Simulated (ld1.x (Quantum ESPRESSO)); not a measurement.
Pseudopotential generation for manganese (Mn): RRKJ, PBE, scalar-relativistic.

Input for ld1.x (Quantum ESPRESSO) 7.5:

```
&input
   title='Mn', zed=25., rel=1, dft='PBE', iswitch=3,
   config='[Ar] 3d5 4s1.5 4p0',
   nld=3, rlderiv=3.10, eminld=-3.0, emaxld=5.0, deld=0.02
 /
 &inputp
   pseudotype=2, tm=.false., rho0=0.01, lloc=-2, rcloc=1.30,
   nlcc=.true., rcore=0.90,
   file_pseudopw='Mn.UPF', file_wfcaegen='ae.wfc', file_wfcncgen='nc.wfc', file_beta='beta', file_chi='chi'
 /
3
4S  1  0   1.50   0.00  2.65  2.65  0.0
4P  2  1   0.00   0.00  2.85  2.85  0.0
3D  3  2   5.00   0.00  0.95  0.95  0.0
 &test
   configts(1)='3d5 4s1.5 4p0'
 /
```

Command:

```bash
ld1.x < Mn.in > Mn.out
```

The program printed (shortened: banner, matrices, multipoles, cross overlaps and the repeated all-electron block are left out):

```
Program LD1 v.7.5
     --------------------------- All-electron run ----------------------------

     Mn
     scalar relativistic calculation

     atomic number is 25.00
     dft =PBE   lsd =0 sic =0 latt =0  beta=0.20 tr2=1.0E-14
     Exchange-correlation= PBE
                           (   1   4   3   4   0   0   0)
     mesh =1187 r(mesh) = 100.09544 a.u. xmin = -7.00 dx = 0.01250
     1 Ry =  13.60569312 eV, c = 137.03599908

     n l     nl                  e(Ry)          e(Ha)          e(eV)
     1 0     1S 1( 2.00)      -472.8534      -236.4267     -6433.4980
     2 0     2S 1( 2.00)       -54.9635       -27.4817      -747.8162
     2 1     2P 1( 6.00)       -46.6028       -23.3014      -634.0636
     3 0     3S 1( 2.00)        -6.6003        -3.3002       -89.8018
     3 1     3P 1( 6.00)        -4.3014        -2.1507       -58.5229
     3 2     3D 1( 5.00)        -0.7836        -0.3918       -10.6615
     4 0     4S 1( 1.50)        -0.6159        -0.3079        -8.3793
     4 1     4P 1( 0.00)        -0.3042        -0.1521        -4.1390

     final scf error:  8.2E-15 reached in  30 iterations

     Etot =   -2316.347180 Ry,   -1158.173590 Ha,  -31515.508893 eV

     Ekin =    2341.925671 Ry,    1170.962836 Ha,   31863.522000 eV
     Encl =   -5522.625883 Ry,   -2761.312941 Ha,  -75139.152994 eV
     Eh   =     968.025082 Ry,     484.012541 Ha,   13170.652203 eV
     Exc  =    -103.672050 Ry,     -51.836025 Ha,   -1410.530102 eV

     normalization and overlap integrals

     s(1S/1S) =  1.000000  <r> =   0.0609  <r2> =    0.0050  r(max) =   0.0400
     s(2S/2S) =  1.000000  <r> =   0.2794  <r2> =    0.0922  r(max) =   0.2331
     s(2P/2P) =  1.000000  <r> =   0.2471  <r2> =    0.0751  r(max) =   0.1885
     s(3S/3S) =  1.000000  <r> =   0.8517  <r2> =    0.8375  r(max) =   0.7361
     s(3P/3P) =  1.000000  <r> =   0.9045  <r2> =    0.9652  r(max) =   0.7547
     s(3D/3D) =  1.000000  <r> =   1.2055  <r2> =    1.9435  r(max) =   0.7642
     s(4S/4S) =  1.000000  <r> =   2.9365  <r2> =    9.9292  r(max) =   2.4440
     s(4P/4P) =  1.000000  <r> =   3.8952  <r2> =   17.6996  r(max) =   3.1381

     ------------------------ End of All-electron run ------------------------

     --------------------- Generating NC pseudopotential ---------------------

      Generating local potential from pseudized AE potential:
      Matching radius rcloc =   1.3000
      Enforcing V''(0)=0 (lloc=-2)

      Local pseudo, rcloc= 1.292 Estimated cut-off energy=    18.98 Ry

      Computing core charge for nlcc:

       r > 0.91 : true rho core
       r < 0.91 : rho core = a sin(br)/r    a=  14.58  b=   2.61

      Integrated core pseudo-charge :   8.54

      Wfc   4S  rcut= 2.667  Estimated cut-off energy=        6.42 Ry
      Using 4 Bessel functions for this wfc, rho(0) = 0.010
      This function has    0 nodes for 0 < r <    2.667

      Wfc   4P  rcut= 2.875  Estimated cut-off energy=       20.87 Ry
      This function has    0 nodes for 0 < r <    2.875

      Wfc   3D  rcut= 0.957  Estimated cut-off energy=      252.29 Ry
      This function has    0 nodes for 0 < r <    0.957

     ------------------- End of pseudopotential generation -------------------

     Computing logarithmic derivative in   3.11863
     Computing logarithmic derivative in   3.11863
     Computing the partial wave expansion
     R is outside the sphere for l=    0 j= 0.00
     R is outside the sphere for l=    1 j= 0.00
     R is outside the sphere for l=    2 j= 0.00

     ---------------------- Testing the pseudopotential ----------------------

     Mn
     scalar relativistic calculation

     atomic number is 25.00   valence charge is  7.00
     dft =PBE   lsd =0 sic =0 latt =0  beta=0.20 tr2=1.0E-14
     mesh =1187 r(mesh) = 100.09544 xmin = -7.00 dx = 0.01250

     n l     nl             e AE (Ry)        e PS (Ry)    De AE-PS (Ry)
     3 2     3D   1( 5.00)       -0.78360       -0.78361        0.00000
     1 0     4S   1( 1.50)       -0.61587       -0.61587        0.00000
     2 1     4P   1( 0.00)       -0.30421       -0.30421        0.00000

     eps = 1.1E-16  iter =  4

     Etot =   -2316.347180 Ry,   -1158.173590 Ha,  -31515.508893 eV
     Etotps =   -43.952109 Ry,     -21.976054 Ha,    -597.998902 eV

     Ekin =      57.634579 Ry,      28.817290 Ha,     784.158401 eV
     Encl =     -74.615677 Ry,     -37.307839 Ha,   -1015.198008 eV
     Ehrt =      25.839183 Ry,      12.919592 Ha,     351.559997 eV
     Ecxc =     -23.733196 Ry,     -11.866598 Ha,    -322.906586 eV
     (Ecc =     -14.021835 Ry,      -7.010918 Ha,    -190.776785 eV)
     Epseu=     -29.076998 Ry,     -14.538499 Ha,    -395.612706 eV

     ---------------------- End of pseudopotential test ----------------------
```

Note: ghost state, extra bound levels that the all-electron valence spectrum of the same l lacks: s at -12.5 eV. A true bound ghost makes a file unfit for plane-wave use.

Generation and configuration tests took about 3.3 s on one core of a shared server CPU.
